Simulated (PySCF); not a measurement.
**Mass spectrum arithmetic for `O=c1cc(C(F)=C(F)F)cco1`**

Species: `O=c1cc(C(F)=C(F)F)cco1`.

All values are calculated from tables of isotopes.

**Question.** Find the molar and monoisotopic masses of C7H3F3O2.

**Answer.** For C7H3F3O2, with standard atomic weights, 2 × 15.999 + 7 × 12.011 + 3 × 18.998 + 3 × 1.008 = 176.093 g/mol. From the most abundant isotopes (16O, 12C, 19F, 1H), 2 × 15.994915 + 7 × 12.000000 + 3 × 18.998403 + 3 × 1.007825 = 176.0085 u.

**Question.** What cluster does the molecular ion M+• show when like nominal masses merge?

**Answer.** 
```tsv
nominal mass	m/z (centroid)	relative intensity
176	176.0080	100.0
177	177.0113	7.7
178	178.0132	0.7
```

Cut off at 0.1 %. One electron mass, 0.00055 u, is taken off.

**Question.** Which singly substituted isotopologues are there?

**Answer.** Intensity in % of the monoisotopic species:

| isotope | mass shift (u) | m/z | intensity (%) |
| --- | --- | --- | --- |
| 13C | +1.00335 | 177.0113 | 7.57 |
| 17O | +1.00422 | 177.0122 | 0.08 |
| 2H | +1.00628 | 177.0142 | 0.03 |
| 18O | +2.00425 | 178.0122 | 0.41 |

Species under 0.02 % are left out.

**Question.** Find the degree of unsaturation and check the nitrogen rule.

**Answer.** (2 × 7 + 2 + 0 − 6)/2 = 5; the structure has 1 ring and 4 π bonds. The nominal mass 176 is even, with 0 nitrogens, as the rule says.

**Question.** What share of all molecules is the monoisotopic species?

**Answer.** 0.99757^2 × 0.9893^7 × 1^3 × 0.999885^3 = 92.26 %.

Cost: the PBE0-D3(BJ)/def2-SVP geometry optimisation behind this (15 atoms in its input) took 4.9 min on one thread of Arm Neoverse V1, with a peak memory of 0.86 GiB. The host was shared with other jobs, which can slow a run.
